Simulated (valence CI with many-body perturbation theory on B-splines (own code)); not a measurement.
**Energy levels of Fm LXXXVIII**

Level of theory: relativistic CI+MBPT: three valence electrons over a frozen Dirac-Fock core [Ne], radial functions for each j: 11 s, 11 p, 10 d, 8 f, 5 g, 2 h, with the one-electron correlation potential Σ1 (screened to all orders), the two-electron term Σ2, the three-electron term Σ3, Breit, model QED; selected single and double excitations, second order for the rest, scaled by the run's own slope (own B-spline code, finite nucleus).

The last digits are not significant, and no measured levels were compared; by estimate large intervals hold to a few tenths of a per cent, small ones and those within an open d or f shell to about a per cent.

Levels 136 to 155 of 155, with energies above the lowest level, (3s^2 3p1/2) J=1/2. "Leading %" is the weight of the configuration and term that name the level; weights of strongly mixed levels are sums over their largest components and can fall short. In the jj column 3d3/2^4 stands for four electrons in 3d with j = 3/2. Lifetimes count E1, E2, E3, M1 and M2 decay at the calculated energies, and are blank where another channel may lead or the interval is too uncertain; long ones can be off by a factor of two.

| No. | Configuration | Term | J | E (eV) | Leading % | g | Second component | Lifetime | Leading jj |
| --- | --- | --- | --- | --- | --- | --- | --- | --- | --- |
| 136 | 3p3d² | ²P° | 3/2 | 6755.5 | 66 | 1.262 | 11 % 3p3d² ²D° | 25.6 fs | 3p3/2 3d5/2^2 (100 %) |
| 137 | 3d³ | ²D | 5/2 | 6757.2 | 54 | 1.175 | 25 % 3d³ ²F | 16.9 fs | 3d3/2^2 3d5/2 (100 %) |
| 138 | 3p3d² | ²P° | 3/2 | 6774.4 | 50 | 1.245 | 29 % 3p3d² ²D° | 24.4 fs | 3p3/2 3d5/2^2 (99 %) |
| 139 | 3s3p4s | ⁴P° | 1/2 | 6805.2 | 84 | 2.334 | 15 % 3s3p4s ²P° | 3.61 fs | 3s 3p1/2 4s (99 %) |
| 140 | 3s3p4s | ⁴P° | 3/2 | 6826.6 | 57 | 1.531 | 42 % 3s3p4s ²P° | 3.32 fs | 3s 3p1/2 4s (100 %) |
| 141 | 3s3p4s | ²P° | 1/2 | 6845.8 | 95 | 0.721 | 5 % 3s3p4s ⁴P° | 3.80 fs | 3s 3p1/2 4s (100 %) |
| 142 | 3s3p4p | ⁴D | 1/2 | 6919.1 | 71 | 0.282 | 20 % 3s3p4p ²P | 5.58 fs | 3s 3p1/2 4p1/2 (100 %) |
| 143 | 3s3p4p | ⁴D | 3/2 | 6940.7 | 38 | 1.086 | 35 % 3s3p4p ²D | 3.44 fs | 3s 3p1/2 4p1/2 (100 %) |
| 144 | 3s3p4p | ⁴P | 1/2 | 6966.8 | 44 | 1.894 | 31 % 3s3p4p ²S | 5.14 fs | 3s 3p1/2 4p1/2 (100 %) |
| 145 | 3d³ | ⁴F | 7/2 | 7023.2 | 74 | 1.126 | 24 % 3d³ ²G | 32.2 fs | 3d3/2 3d5/2^2 (100 %) |
| 146 | 3d³ | ⁴F | 9/2 | 7029.3 | 46 | 1.110 | 39 % 3d³ ²H | 33.6 fs | 3d3/2 3d5/2^2 (100 %) |
| 147 | 3d³ | ²H | 11/2 | 7041.0 | 100 | 1.065 |  | 36.3 fs | 3d3/2 3d5/2^2 (100 %) |
| 148 | 3d³ | ⁴P | 3/2 | 7041.7 | 40 | 1.070 | 36 % 3d³ ²D | 31.8 fs | 3d3/2 3d5/2^2 (100 %) |
| 149 | 3d³ | ⁴P | 5/2 | 7045.8 | 46 | 1.321 | 34 % 3d³ ²D | 30.3 fs | 3d3/2 3d5/2^2 (100 %) |
| 150 | 3d³ | ²P | 1/2 | 7046.4 | 55 | 1.548 | 45 % 3d³ ⁴P | 30.9 fs | 3d3/2 3d5/2^2 (100 %) |
| 151 | 3d³ | ²F | 7/2 | 7059.1 | 73 | 1.057 | 25 % 3d³ ²G | 33.7 fs | 3d3/2 3d5/2^2 (100 %) |
| 152 | 3d³ | ²F | 5/2 | 7062.5 | 49 | 1.054 | 35 % 3d³ ²D | 32.9 fs | 3d3/2 3d5/2^2 (100 %) |
| 153 | 3d³ | ²D | 3/2 | 7097.8 | 86 | 0.824 | 10 % 3d³ ²P | 32.5 fs | 3d3/2 3d5/2^2 (100 %) |
| 154 | 3p²4s | ⁴P | 1/2 | 7130.1 | 45 | 1.980 | 32 % 3p²4s ²S | 3.99 fs | 3p1/2^2 4s (99 %) |
| 155 | 3p²4p | ²P° | 1/2 | 7238.6 | 47 | 0.645 | 37 % 3p²4p ⁴D° | 2.46 fs | 3p1/2^2 4p1/2 (99 %) |

Time and hardware: a run of the calculation behind this took 68 s of wall time on one thread of Arm Neoverse V1. The host was shared with other jobs, which can slow a run.
